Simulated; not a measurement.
Reactions of CH₅FOSSi, SMILES `CS[SiH](O)F`.

Program: an electronic-structure code. Geometries: PBE0-D4/def2-TZVP. ΔE: electronic, gas phase. CBS: MP2 limit from def2 TZ/QZ plus the TZ coupled-cluster correction, frozen cores. This one scheme is used for every species. Functionals use def2-TZVPP. def2 core potentials past Kr. For Br, Ge, I, Se, Sn, Zr outer-core shells are correlated without core-valence functions, which leaves a few kJ/mol of doubt a bond. Scalar relativity is left out up to krypton. Each species was taken in one conformer, which may not be the lowest. Close contacts that the SMILES don't draw, and that count in the energies: H···Zr 2.61 Å in `C[S][Zr]([F])([F])[Cl]`.

| reaction | ωB97M-V (kJ/mol) | ωB97X-V (kJ/mol) | B2PLYP (kJ/mol) | HF/CBS(def2) (kJ/mol) | CCSD(T)/CBS(def2) (kJ/mol) |
| --- | --- | --- | --- | --- | --- |
| `CS[SiH](O)F` + `O[SiH](O)S` → `O[SiH](O)S[SiH](O)F` + CH₃SH | -17 | -16 | -14 | -8 | -16 |
| `CS[SiH](O)F` + `[NH2][GeH2][OH]` → `[OH][GeH2][NH][SiH](O)F` + CH₃SH | -37 | -36 | -36 | -40 | -36 |
| `CS[SiH](O)F` + `FBBr` → `CS[SiH2]O` + `FB(F)Br` | 14 | 14 | 15 | 18 | 18 |
| `CS[SiH](O)F` + `[F][Zr]([F])([F])[Cl]` → `O[SiH](F)F` + `C[S][Zr]([F])([F])[Cl]` | -1 | 5 | -8 | -10 | -13 |
| `CS[SiH](O)F` + `C[SiH](O)N[SiH2]O` → `C[Si@H](O)N[Si@@H](O)F` + `CS[SiH2]O` | -14 | -14 | -15 | -16 | -15 |
| `CS[SiH](O)F` + `NBS` → `CNBS` + `O[SiH](F)S` | 20 | 18 | 18 | 15 | 20 |
| `CS[SiH](O)F` + `OC(O)[SiH2][SiH3]` → `CS[SiH](F)[SiH3]` + `O[SiH2]C(O)O` | 24 | 23 | 23 | 24 | 24 |
| `CS[SiH](O)F` + `[Cl][SnH2][SeH]` → `CS[SiH](F)Cl` + `[OH][SnH2][SeH]` | 79 | 78 | 80 | 99 | 78 |
| `CS[SiH](O)F` + `C[O][GeH2][I]` → `CO[SiH](F)SC` + `[OH][GeH2][I]` | -8 | -8 | -8 | -9 | -6 |
| `CS[SiH](O)F` + `C[Se]CO` → `C[Se][SiH](O)F` + `CSCO` | -2 | -2 | 0 | -2 | -2 |

Largest T1 diagnostic: 0.017, for `[F][Zr]([F])([F])[Cl]`.

Wall-clock times of runs on species here (4 to 15 atoms): PBE0-D4/def2-TZVPP single point (29 runs), 0.35 to 9 s each on 2 to 4 threads, plus one NVIDIA H100 GPU for 6 of the runs; PBE0-D4/def2-TZVP vibrational analysis (18 runs), 7.5 s to 6.6 min each on 2 to 4 threads, plus one NVIDIA H100 GPU for one of the runs. They ran on various AMD EPYC, Arm Neoverse and Intel Xeon processors (where recorded). Some hosts and some GPUs were shared, so the times are rough. The program was a development build.
